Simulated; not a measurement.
Reactions of `C#CSC`.

Isolated molecules relaxed with PBE0-D4/def2-TZVP; ΔE leaves out vibrations. CBS: MP2 limit from def2 TZ/QZ plus the TZ coupled-cluster correction, frozen cores. This one scheme is used for every species. Elements past krypton have def2 core potentials. For Ge, W outer-core shells are correlated without core-valence functions, which leaves a few kJ/mol of doubt a bond. Scalar relativity is left out up to krypton. Each species was taken in one conformer, which may not be the lowest.

```json
{"reaction": "`C#CSC` + `ClBCl` → `C#CB(Cl)Cl` + CH₃SH", "CCSD/CBS(def2) (kJ/mol)": "-71", "MP2/CBS(def2) (kJ/mol)": "-68"}
{"reaction": "`C#CSC` + `[NH2][W]([OH])(=[S])=[S]` → `C[O][W]([NH2])(=[S])=[S]` + `C#CS`", "CCSD/CBS(def2) (kJ/mol)": "45", "MP2/CBS(def2) (kJ/mol)": "51"}
{"reaction": "`C#CSC` + `[NH2][GeH]([F])[Cl]` → `C[NH][GeH]([F])[Cl]` + `C#CS`", "CCSD/CBS(def2) (kJ/mol)": "42", "MP2/CBS(def2) (kJ/mol)": "49"}
{"reaction": "`C#CSC` + CH₃OH → `C#COC` + CH₃SH", "CCSD/CBS(def2) (kJ/mol)": "55", "MP2/CBS(def2) (kJ/mol)": "65"}
```

Problem. Give the CCSD(T)/CBS values in the same order. (Estimate.)

Solution. The program gave: -69, 45, 43, 57 kJ/mol.

Largest T1 diagnostic: 0.022, for `[NH2][W]([OH])(=[S])=[S]`.

Wall-clock times of runs on species here: PBE0-D4/def2-TZVP vibrational analysis (10 runs), 7.5 s to 4.4 min each. They ran on 2 to 8 threads of various AMD EPYC, Arm Neoverse and Intel Xeon processors (where recorded), plus one NVIDIA H100 GPU for one of the runs. Some shared hosts and GPUs; development build.
